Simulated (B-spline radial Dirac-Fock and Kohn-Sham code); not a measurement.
Magnetic form factor of the 5d shell of Rn¹⁶⁺

System: radon as Rn¹⁶⁺, [Xe] 4f14 5d2.

The computed values come from a radial B-spline solver: relativistic Hartree-Fock (Dirac-Fock) wave functions, averaged over the configuration. ⟨j_K⟩ is the integral of the 5d radial density with the spherical Bessel function j_K(4πsr), s = sin θ/λ.

```tsv
s (Å⁻¹)	⟨j0⟩	⟨j2⟩	⟨j4⟩
0	1.0000	0.0000	0.0000
0.05	0.9826	0.0069	0.0000
0.1	0.9320	0.0268	0.0003
0.15	0.8526	0.0573	0.0012
0.2	0.7508	0.0946	0.0037
0.25	0.6349	0.1344	0.0083
0.3	0.5131	0.1724	0.0156
0.35	0.3937	0.2046	0.0259
0.4	0.2832	0.2282	0.0389
0.45	0.1868	0.2414	0.0540
0.5	0.1075	0.2437	0.0703
0.6	0.0035	0.2193	0.1019
0.7	-0.0366	0.1687	0.1250
0.8	-0.0338	0.1098	0.1340
0.9	-0.0107	0.0573	0.1282
1	0.0157	0.0192	0.1108
1.1	0.0358	-0.0029	0.0868
1.2	0.0462	-0.0112	0.0615
1.4	0.0428	-0.0036	0.0202
1.6	0.0249	0.0126	-0.0003
```

Radial moments of the shell: ⟨r²⟩ = 0.9500, ⟨r⁴⟩ = 1.273, ⟨r⁶⟩ = 2.236 in powers of bohr.
